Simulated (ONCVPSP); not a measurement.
## Pu: ONCV pseudisation with revPBE, fully relativistic reference atom.

plutonium, optimised norm-conserving Vanderbilt (ONCV), made with ONCVPSP 4.0.1 (revPBE, fully relativistic). Core [Xe] 4f14 5d10, reference 5f6 6s2 6p6 7s1 (charge +1). Waves: 6s+7s: rc 2.10 bohr, ncon 5, nbas 8, qcut 5.3 1/bohr, 2 projectors; 6p: rc 2.55 bohr, ncon 4, nbas 7, qcut 6.3 1/bohr, 1 projector; d scattering state at 0.03 Ha: rc 2.10 bohr, ncon 3, nbas 6, qcut 4.5 1/bohr, 2 projectors, debl 1.1 Ha; 5f: rc 1.40 bohr, ncon 4, nbas 9, qcut 14.4 1/bohr, 2 projectors, debl 0.9 Ha. Local part: polynomial inside 1.20 bohr (lpopt 5, dvloc0 -1 Ha). Core correction: Teter function, parameters optimised by the program.

Open shells are filled in proportion to 2j + 1.

In the d channel the program set the typed energies aside and used 0.050, 1.150 Ha (j = l + 1/2; the other j can differ).

All-electron outer shells of the reference configuration (revPBE, scalar-relativistic, ld1.x):

| shell | level (eV) | outermost node (bohr) | outermost maximum (bohr) |
| --- | --- | --- | --- |
| 6s | -55.16 | 0.75 | 1.29 |
| 6p | -28.55 | 0.85 | 1.56 |
| 7s | -8.79 | 1.69 | 3.30 |
| 5f | -8.05 | 0.42 | 0.99 |

What the tests gave:

| Item | Value |
| --- | --- |
| Cutoffs needed | 64 Ha and 74 Ha (the cutoffs (Ha) at which the residual kinetic energy of the hardest occupied pseudo-wave falls to 1 and 0.1 mHa per electron) |
| Ghost test | ghosts flagged at negative energy: s at -236.5 eV, p3/2 at -108.7 eV, p1/2 at -67.3 eV; GHOST(+) flagged for d5/2 at 65.1 eV, d3/2 at 72.5 eV; a true bound ghost makes a file unfit for plane-wave use |
| Largest excitation error | -286 meV (all-electron minus pseudo) for 5f5 6s2 6p6 7s0, out of 4 test configurations |
| rms error of d²Exc/dni dnj | 6.91 mHa without and 1.43 mHa with the model core |

Generation and tests took about 15 s on one core of a shared server CPU.
